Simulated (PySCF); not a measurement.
Al2(mu-F)2(Cl)4 (Al2Cl4F2), SMILES [F][Al]([Cl])[Cl].[F][Al]([Cl])[Cl] (of the two monomers; the molecule is their bridged dimer), neutral, multiplicity 1.

The structure is a stationary point at B3LYP-D3(BJ)/def2-SVP. The isomer is the one that the SMILES or the coordinates give; other isomers of the formula were not compared.

Level of theory: TDA-B3LYP/def2-SVPD (PySCF 2.14.0).

Vertical excitations.  State labels are in the subgroup D2h.

| state | symmetry | energy (eV) | λ (nm) | f | main pairs |
|---|---|---|---|---|---|
| S1 | B3g | 6.91 | 179 | 0.000 | HOMO→LUMO 96 % |
| S2 | B2u | 6.99 | 177 | 0.036 | HOMO−1→LUMO 96 % |
| S3 | B1g | 7.08 | 175 | 0.000 | HOMO−2→LUMO 95 % |
| S4 | Au | 7.10 | 175 | 0.000 | HOMO−3→LUMO 94 % |
| S5 | B2g | 7.36 | 168 | 0.000 | HOMO−5→LUMO 97 % |
| S6 | B1u | 7.37 | 168 | 0.151 | HOMO−4→LUMO 96 % |
| T1 | B3g | 6.70 | 185 | 0 | HOMO→LUMO 90 % |
| T2 | B2u | 6.75 | 184 | 0 | HOMO−1→LUMO 88 % |
Triplets are in the Tamm–Dancoff approximation.
